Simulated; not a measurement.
Singlet and triplet states: GeXY, Y = H. Isolated molecules, 0 K electronic values unless said otherwise. Strings in code marks are SMILES.

Quantity: adiabatic spin-state energy, in kJ/mol. Coupled cluster starts from unrestricted HF for open shells and from restricted HF for singlets.

Starting species: `[GeH][SH]` (neutral, multiplicity 1). Species formed or compared: `[SH][GeH]`: multiplicity 3 minus multiplicity 1 (neutral, multiplicity 3), with this geometry (Å):

```xyz
4

S     -1.1125     0.3225     0.6325
Ge     0.8819     0.5466    -0.2836
H     -1.7077    -0.3161    -0.3925
H      1.9383    -0.5529     0.0435
```

### Question
Give the adiabatic spin-state energy at the level frozen-core fic-MRCISD+Q@CASSCF(2e,2o)/cc-pVTZ // PBE0-D3(BJ)/def2-TZVP.

### Answer
160.8 kJ/mol.
